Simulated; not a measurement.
Harmonic frequencies (cm⁻¹) at PBE0-D4/def2-TZVP from the program: 24, 54, 178, 236, 300, 510, 600, 628, 640, 690, 810, 834, 1523, 2317, 2414.

Each molecule was computed in one conformer, which needn't be the lowest.

**Question.** Which molecule is it?
A. `O=C=N[SiH](Cl)Cl`
B. `F[Si](Cl)(Cl)Cl`
C. `C[Si](O)(F)Cl`
D. `C[SiH](F)Cl`

**Answer.** A.

Wall-clock times of runs on species here: PBE0-D4/def2-TZVP vibrational analysis (4 runs), 55 s to 1.8 min each. They ran on 2 to 4 threads of Intel Xeon Platinum 8488C (where recorded). Some shared hosts; development build.
